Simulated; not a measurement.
Reactions of BClGaH₃O, SMILES `O[B](Cl)[GaH2]`.

Gas-phase electronic energies from the program, PBE0-D4/def2-TZVP geometries. CBS: MP2 limit from def2 TZ/QZ plus the TZ coupled-cluster correction, frozen cores. This one scheme is used for every species. For Ga, Se outer-core shells are correlated without core-valence functions, which leaves a few kJ/mol of doubt a bond. Scalar relativity is left out up to krypton. Each species was taken in one conformer, which may not be the lowest.

Question: Order these by ΔE at CCSD(T)/CBS, lowest first. (An estimate is asked.)
A. `O[B](Cl)[GaH2]` + `CF` → `FC[B](Cl)[GaH2]` + H₂O
B. `O[B](Cl)[GaH2]` + `CCO[SiH3]` → `O[BH][GaH2]` + `CCO[SiH2]Cl`
C. `O[B](Cl)[GaH2]` + `FCC=[Se]` → `FC[B](Cl)[GaH2]` + `OC=[Se]`
D. `O[B](Cl)[GaH2]` + CH₃SH → `CSB(O)Cl` + `[GaH3]`
E. `O[B](Cl)[GaH2]` + H₂ → `O[BH][GaH2]` + HCl
F. `O[B](Cl)[GaH2]` + `[CH3][GaH][NH2]` → `Cl[BH][GaH2]` + `[CH3][Ga]([NH2])[OH]`
G. `O[B](Cl)[GaH2]` + `[F][GaH][O][SiH3]` → `OB(Cl)O[SiH3]` + `[F][GaH][GaH2]`
H. `O[B](Cl)[GaH2]` + `BO` → `[BH2][GaH2]` + `OB(O)Cl`

Answer: G (-1.02 eV), D (-0.78 eV), B (-0.06 eV), H (+0.23 eV), F (+0.83 eV), E (+0.92 eV), A (+1.36 eV), C (+1.49 eV).

Largest T1 diagnostic: 0.017, for `OC=[Se]`.

Wall-clock times of runs on species here: PBE0-D4/def2-TZVP vibrational analysis (22 runs), 0.15 s to 5.1 min each. They ran on 2 to 4 threads of various AMD EPYC, Arm Neoverse and Intel Xeon processors (where recorded), plus one NVIDIA H100 GPU for one of the runs. Some shared hosts and GPUs; development build.
